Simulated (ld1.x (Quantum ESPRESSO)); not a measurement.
PW91 ultrasoft dataset for P, scalar-relativistic all-electron reference.

- Element: phosphorus
- Generator: ld1.x (Quantum ESPRESSO) 7.5
- Type: ultrasoft
- Functional: PW91
- Relativity: scalar-relativistic
- Frozen core: [Ne]
- Valence charge: 5
- Reference configuration: 3s2 3p3
- Partial waves: 3s (bound): rcut 1.00, rcutus 1.35 bohr; 3s channel at 3.2 Ry: rcut 1.00, rcutus 1.35 bohr; 3p (bound): rcut 1.75, rcutus 2.20 bohr; 3p channel at 1.25 Ry: rcut 1.75, rcutus 2.20 bohr; 3d channel at 0.05 Ry: rcut 1.95, rcutus 2.55 bohr
- Local potential: all-electron potential smoothed inside 1.90 bohr (lloc = -1)
- Core correction: none
- Augmentation charge: PSQ, radius 1.05 bohr

All-electron outer shells of the reference configuration (PW91, scalar-relativistic, ld1.x):

```tsv
shell	level (eV)	outermost node (bohr)	outermost maximum (bohr)
2s	-174.06	0.14	0.42
2p	-124.67	–	0.36
3s	-14.02	0.65	1.58
3p	-5.55	0.64	1.83
```

Calculated quality:

| Property | Result |
| --- | --- |
| Cutoffs needed | 18 Ry and 30 Ry (the cutoffs (Ry, on a coarse ladder) from which the occupation-weighted sum of valence levels, in a spherical-Bessel basis at the reference potential, stays within 10 and 1 mRy of its value at 400 Ry) |
| Ghost test | no extra level below or beside the all-electron valence levels (s, p, d, f tested) (spherical-Bessel basis up to 400 Ry, 20 bohr box) |
| Configuration tests | 1 of 7 tests not solved or not reliable; not counted: 3s1 3p0 (pseudo-atom not self-consistent, printed error +3.9 eV) |
| Lowest eigenvalue of the overlap operator | 0.55 (s channel) |
| Density cutoff estimated by the generator | 324 Ry |

Generation and tests took about 4.9 s on one core of a shared server CPU.
